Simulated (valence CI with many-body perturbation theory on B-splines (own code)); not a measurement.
# Ts36+: electric-dipole lines

Level of theory: configuration interaction combined with many-body perturbation theory (CI+MBPT): three valence electrons over a frozen Dirac-Fock core [Xe] 4f14 5d10, a basis of 8 s, 8 p, 9 d, 9 f, 6 g, 3 h, 2 i functions for each j, with the one-electron correlation potential Σ1 (screened to all orders), the two-electron term Σ2, the three-electron term Σ3, Breit, model QED; selected single and double excitations, second order for the rest (own B-spline code, finite nucleus).

The last digits are not significant, and no measured levels were compared; by estimate large intervals hold to a few tenths of a per cent, small ones and those within an open d or f shell to about a per cent. The start configuration was taken from a lighter ion of the sequence.

Lines 1 to 50 of 195 in falling wavelength, among levels below 469280 cm⁻¹, chosen from the strongest by gf and those to the six lowest levels. Wavelengths and rates use the calculated energies. Electric multipoles are in the length gauge, E1 and E2 with the static RPA response of the core. Weak lines are less certain than strong ones. Lines between different terms over intervals too small for the method are left out, as are lines whose strength nearly cancels. The highest levels of a list are the least certain.

Levels are named by their leading jj configuration (3d3/2^4 stands for four electrons in 3d with j = 3/2), which in mixed levels can hold well under half, so a name can repeat and another be missing. Letters in brackets count levels of one name in rising energy.

| λ vac (Å) | Upper | Lower | A (s⁻¹) | S (a.u.) with core polarisation | S without |
| --- | --- | --- | --- | --- | --- |
| 3522 | (5f5/2 5f7/2 6s) J=9/2 [b] | (5f7/2^3) J=9/2 | 3.27e+02 | 7.05e-05 | 1.09e-04 |
| 2814 | (5f7/2^3) J=7/2 | (5f5/2 5f7/2 6s) J=9/2 [b] | 7.18e+02 | 6.32e-05 | 9.65e-05 |
| 2644 | (5f5/2 5f7/2 6s) J=13/2 | (5f7/2^3) J=11/2 | 1.71e+03 | 2.19e-04 | 3.34e-04 |
| 2621 | (5f5/2 5f7/2^2) J=7/2 [c] | (5f5/2^2 6s) J=9/2 | 4.40e+03 | 3.13e-04 | 4.76e-04 |
| 2601 | (5f5/2 5f7/2 6s) J=7/2 [b] | (5f5/2 5f7/2^2) J=5/2 [c] | 1.02e+03 | 7.09e-05 | 1.08e-04 |
| 2220 | (5f5/2 5f7/2 6s) J=11/2 [b] | (5f7/2^3) J=11/2 | 9.25e+02 | 5.99e-05 | 9.36e-05 |
| 2039 | (5f5/2 5f7/2^2) J=7/2 [c] | (5f5/2^2 6s) J=7/2 | 1.37e+03 | 4.58e-05 | 7.05e-05 |
| 1905 | (5f5/2 5f7/2 6s) J=3/2 [b] | (5f7/2^3) J=3/2 | 3.81e+03 | 5.20e-05 | 8.03e-05 |
| 1861 | (5f5/2 5f7/2 6s) J=9/2 [a] | (5f5/2 5f7/2^2) J=7/2 [c] | 1.50e+03 | 4.77e-05 | 7.40e-05 |
| 1449 | (5f5/2^2 6s) J=1/2 | (5f5/2 5f7/2^2) J=1/2 | 2.65e+04 | 7.97e-05 | 1.21e-04 |
| 1223 | (5f5/2 5f7/2 6s) J=7/2 [b] | (5f5/2 5f7/2^2) J=9/2 [c] | 1.04e+04 | 7.48e-05 | 1.14e-04 |
| 1167 | (5f5/2^2 6s) J=9/2 | (5f5/2^2 5f7/2) J=9/2 [b] | 3.86e+03 | 3.03e-05 | 4.42e-05 |
| 1153 | (5f7/2^2 6s) J=7/2 | (5f7/2^3) J=5/2 | 1.09e+04 | 6.62e-05 | 1.01e-04 |
| 1144 | (5f5/2 5f7/2 6s) J=9/2 [b] | (5f5/2 5f7/2^2) J=7/2 [b] | 4.70e+03 | 3.47e-05 | 5.40e-05 |
| 1138 | (5f5/2 5f7/2 6s) J=5/2 [a] | (5f5/2 5f7/2^2) J=7/2 [b] | 8.01e+03 | 3.49e-05 | 5.33e-05 |
| 1135 | (5f7/2^2 6s) J=5/2 | (5f7/2^3) J=7/2 | 1.10e+04 | 4.75e-05 | 6.93e-05 |
| 1075 | (5f5/2 5f7/2 6s) J=7/2 [b] | (5f5/2 5f7/2^2) J=7/2 [b] | 7.75e+03 | 3.80e-05 | 5.74e-05 |
| 1068 | (5f5/2 5f7/2 6s) J=11/2 [a] | (5f5/2 5f7/2^2) J=11/2 [b] | 3.36e+03 | 2.42e-05 | 3.80e-05 |
| 1040 | (5f5/2 5f7/2 6s) J=9/2 [a] | (5f5/2 5f7/2^2) J=11/2 [b] | 1.54e+04 | 8.54e-05 | 1.31e-04 |
| 1032 | (5f5/2^2 6s) J=9/2 | (5f5/2^2 5f7/2) J=11/2 [b] | 5.84e+03 | 3.17e-05 | 4.62e-05 |
| 982.3 | (5f5/2 5f7/2 6s) J=5/2 [a] | (5f5/2 5f7/2^2) J=3/2 [b] | 1.33e+04 | 3.72e-05 | 5.61e-05 |
| 966.6 | (5f5/2 5f7/2 6s) J=11/2 [b] | (5f5/2 5f7/2^2) J=9/2 [c] | 1.36e+04 | 7.26e-05 | 1.12e-04 |
| 921.6 | (5f5/2 5f7/2 6s) J=9/2 [b] | (5f5/2 5f7/2^2) J=11/2 [b] | 2.59e+04 | 1.00e-04 | 1.47e-04 |
| 911.5 | (5f5/2 5f7/2 6s) J=5/2 [b] | (5f5/2 5f7/2^2) J=7/2 [b] | 2.24e+04 | 5.02e-05 | 7.47e-05 |
| 908.4 | (5f7/2^2 6s) J=13/2 | (5f7/2^3) J=11/2 | 9.79e+03 | 5.07e-05 | 7.62e-05 |
| 885.7 | (5f7/2^2 6s) J=9/2 | (5f7/2^3) J=11/2 | 6.52e+03 | 2.24e-05 | 3.20e-05 |
| 882.8 | (5f5/2^2 6s) J=7/2 | (5f5/2^2 5f7/2) J=5/2 [a] | 2.51e+02 | 6.82e-07 | 9.28e-07 |
| 862.7 | (5f5/2^2 6s) J=5/2 | (5f5/2^2 5f7/2) J=3/2 [b] | 2.14e+04 | 4.07e-05 | 6.22e-05 |
| 853.3 | (5f5/2 5f7/2 6s) J=9/2 [b] | (5f5/2 5f7/2^2) J=9/2 [b] | 1.59e+04 | 4.88e-05 | 7.33e-05 |
| 847.0 | (5f5/2 5f7/2 6s) J=3/2 [a] | (5f5/2 5f7/2^2) J=5/2 [b] | 1.28e+04 | 1.53e-05 | 2.36e-05 |
| 818.9 | (5f5/2 5f7/2 6s) J=7/2 [a] | (5f5/2 5f7/2^2) J=7/2 [a] | 9.16e+03 | 1.99e-05 | 2.87e-05 |
| 814.3 | (5f5/2 5f7/2 6s) J=7/2 [b] | (5f5/2 5f7/2^2) J=9/2 [b] | 1.33e+04 | 2.84e-05 | 4.13e-05 |
| 809.5 | (5f7/2^2 6s) J=9/2 | (5f7/2^3) J=9/2 | 1.47e+04 | 3.86e-05 | 6.32e-05 |
| 809.0 | (5f5/2 5f7/2 6s) J=5/2 [b] | (5f5/2 5f7/2^2) J=3/2 [b] | 2.46e+04 | 3.86e-05 | 5.98e-05 |
| 807.5 | (5f5/2^2 6s) J=7/2 | (5f5/2^2 5f7/2) J=9/2 [a] | 7.03e+03 | 1.46e-05 | 2.15e-05 |
| 805.4 | (5f7/2^2 6s) J=11/2 | (5f7/2^3) J=11/2 | 4.68e+04 | 1.45e-04 | 2.17e-04 |
| 805.2 | (5f5/2 5f7/2 6s) J=9/2 [a] | (5f5/2 5f7/2^2) J=9/2 [a] | 6.42e+03 | 1.66e-05 | 2.45e-05 |
| 800.6 | (5f5/2^2 6s) J=5/2 | (5f5/2^2 5f7/2) J=7/2 [b] | 1.42e+04 | 2.16e-05 | 3.11e-05 |
| 764.3 | (5f5/2 5f7/2 6s) J=9/2 [b] | (5f5/2 5f7/2^2) J=11/2 [a] | 7.97e+03 | 1.76e-05 | 2.60e-05 |
| 760.3 | (5f5/2 5f7/2 6s) J=5/2 [a] | (5f5/2 5f7/2^2) J=7/2 [a] | 1.33e+04 | 1.73e-05 | 2.60e-05 |
| 758.2 | (5f5/2 5f7/2 6s) J=3/2 [b] | (5f5/2 5f7/2^2) J=5/2 [b] | 3.76e+04 | 3.24e-05 | 4.84e-05 |
| 753.4 | (5f5/2 5f7/2 6s) J=11/2 [b] | (5f5/2 5f7/2^2) J=13/2 [b] | 9.30e+04 | 2.35e-04 | 3.53e-04 |
| 753.0 | (5f5/2^2 6s) J=3/2 | (5f5/2^2 5f7/2) J=5/2 [a] | 4.44e+03 | 3.74e-06 | 5.84e-06 |
| 752.0 | (5f5/2 5f7/2 6s) J=9/2 [a] | (5f5/2^2 5f7/2) J=7/2 [c] | 1.12e+04 | 2.36e-05 | 3.43e-05 |
| 746.5 | (5f7/2^2 6s) J=13/2 | (5f7/2^3) J=15/2 | 1.42e+04 | 4.07e-05 | 5.95e-05 |
| 742.2 | (5f5/2^2 6s) J=9/2 | (5f5/2^2 5f7/2) J=9/2 [a] | 3.14e+03 | 6.34e-06 | 9.97e-06 |
| 736.8 | (5f7/2^2 6s) J=7/2 | (5f7/2^3) J=9/2 | 8.70e+04 | 1.37e-04 | 2.10e-04 |
| 736.4 | (5f5/2 5f7/2 6s) J=11/2 [b] | (5f5/2 5f7/2^2) J=11/2 [b] | 2.11e+04 | 4.99e-05 | 7.22e-05 |
| 732.4 | (5f5/2 5f7/2 6s) J=9/2 [b] | (5f5/2 5f7/2^2) J=9/2 [a] | 1.29e+04 | 2.51e-05 | 4.04e-05 |
| 715.7 | (5f5/2 5f7/2 6s) J=3/2 [a] | (5f5/2 5f7/2^2) J=5/2 [a] | 1.91e+04 | 1.39e-05 | 2.07e-05 |

The run behind this took 2.7 min on one thread of Arm Neoverse V1. The host was shared, so the time is rough.
